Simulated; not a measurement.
The numbers below are computed, except where a source is named.
Excited configurations of the mendelevium ion Md2+: one electron is placed in a higher orbital outside [Rn] 5f12. The ground configuration is [Rn] 5f13. Code: a radial shooting solver on a logarithmic mesh with Libxc functionals. Model: Dirac Kohn-Sham, PBE, spin-unpolarised, spherical densities, point nucleus; open shells fill j = l - 1/2 first. Excitation = E - E(ground); binding = E(ion) - E, where the ion is the core of charge +3; n* = 3/sqrt(2 binding) in atomic units, and the quantum defect is n - n*.

outer orbital  excitation (eV)  binding (eV)     n*  quantum defect  eigenvalue (eV)  <r> (bohr)
6d3/2                    7.035        19.529  2.504           3.496          -14.998       2.441
6f5/2                   18.695         7.870  3.945           2.055           -6.238       5.787
7s1/2                    5.244        21.320  2.397           4.603          -17.795       3.068
7p1/2                   10.078        16.487  2.725           4.275          -13.573       3.617
7d3/2                   17.140         9.425  3.604           3.396           -7.847       5.777
7f5/2                   21.311         5.254  4.828           2.172           -4.351       9.932

The Delta-SCF ionisation energy is 26.565 eV (NIST Atomic Spectra Database: 24.3 eV, semi-empirical). Self-interaction in the functional shifts the binding energies and quantum defects, so they are the method's values and not measured ones. Spin polarisation and multiplet splitting are left out, so open shells lie too high by an amount that depends on their filling.

Beside tabulated values, note that spin-unpolarised runs miss the spin-polarisation part of the exchange energy of open shells.

Time and hardware: 8 timed runs behind this took 0.22 to 0.25 s of wall time each (median 0.22 s), on one thread (processor not recorded).
